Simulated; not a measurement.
Computed order of ionisation of polonium. At each step one electron was removed from each of the four highest sub-shells of the ion before, moves of one valence electron (up to charge 6) and mostly the configuration listed by NIST too were tried, and the lowest configuration was kept. Calculated with a radial shooting solver on a logarithmic mesh with Libxc functionals: scalar-relativistic Kohn-Sham, LDA (Slater exchange, Perdew-Wang correlation), spin-polarised, spherical densities, finite nucleus; Fermi nuclear charge, rms radius of each element as measured or else 0.836 A^(1/3) + 0.57 fm. Open shells are filled with parallel spins first.

species	lowest configuration found	NIST configuration	margin to the next tried (eV)	IE (eV)	NIST IE (eV)	kind
Po	[Hg] 6p4	same	11.511	8.621	8.418	exp.
Po+	[Hg] 6p3	same	12.260	17.894	19	semi-emp.
Po2+	[Hg] 6p2	same	11.054	26.343	27	semi-emp.
Po3+	[Hg] 6p1	same	12.313	35.216	36	theory
Po4+	[Hg]	same	13.803	59.924	57	theory
Po5+	[Xe] 4f14 5d10 6s1	same	15.724	72.364	69	theory
Po6+	[Xe] 4f14 5d10	same	23.496	110.50	108	theory
Po7+	[Xe] 4f14 5d9	same	75.426	129.08	125	theory
Po8+	[Xe] 4f14 5d8	same	76.680	148.23	146	theory
Po9+	[Xe] 4f14 5d7	same	77.964	167.88	166	theory
Po10+	[Xe] 4f14 5d6	same	79.278	187.96	186	theory
Po11+	[Xe] 4f14 5d5	same	80.630	213.89	209	theory
Po12+	[Xe] 4f14 5d4	same	76.540	235.48	235	theory
Po13+	[Xe] 4f14 5d3	same	78.632	257.49	257	theory

Reference values: NIST Atomic Spectra Database (exp. = measured, semi-emp. = semi-empirical, theory = theoretical value adopted there). Open shells are spherical and high-spin; term and fine-structure splittings are not resolved. Spin-orbit splitting is averaged out at the scalar-relativistic level.

Beside tabulated values, note that scalar-relativistic runs lack spin-orbit coupling.

Time and hardware: 15 timed runs behind this took 0.33 to 5.7 s of wall time each (median 0.34 s), on one thread (processor not recorded).
